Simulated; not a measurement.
Consider the redistribution: `BN[SiH2]C` + `C[B]1[O][AlH]1` → `C[SiH2][B]1[O][AlH]1` + `BNC`.

Calculated with an electronic-structure code (gas phase, PBE0-D4/def2-TZVP geometries, no zero-point term in ΔE). CCSD(T)/CBS adds triple-zeta CCSD(T) − MP2 to the extrapolated MP2 energy (def2 sets, frozen cores). This one scheme is used for every species. Functionals use def2-TZVPP. Each species was taken in one conformer, which may not be the lowest.

```csv
level,ΔE (kcal/mol)
PBE-D4,28.5
r2SCAN-D4,32.5
B2PLYP,33.1
HF/def2-QZVPP,36.3
```

(1) What does CCSD(T)/CBS give? (An estimate is asked.)

Largest T1 diagnostic among the species: 0.016.

Answers

(1) The program gave: +33.1 kcal/mol. The listed levels differ from it by -4.6, -0.6, 0.0, 3.2 kcal/mol.

In def2-TZVPP, CCSD(T) changes the Hartree–Fock value by −3.6 kcal/mol (the triples alone add −0.8 kcal/mol) and MP2 changes it by −0.8 kcal/mol. From PBE to PBE0 (25 % exact exchange), in def2-TZVPP and without D4, ΔE moves by +2.2 kcal/mol.

CCSD(T)/CBS has its own doubt, a few kJ/mol and more with outer-core shells, so smaller differences from it don't rank the levels.

Wall-clock times of runs on species here (8 to 12 atoms): PBE-D4/def2-TZVPP single point (4 runs), 0.9 to 4.6 s each; PBE0-D4/def2-TZVP vibrational analysis (3 runs), 28 s to 3.8 min each. They ran on 2 to 4 threads of various Arm Neoverse processors (where recorded). Some hosts were shared, and the program was a development build.
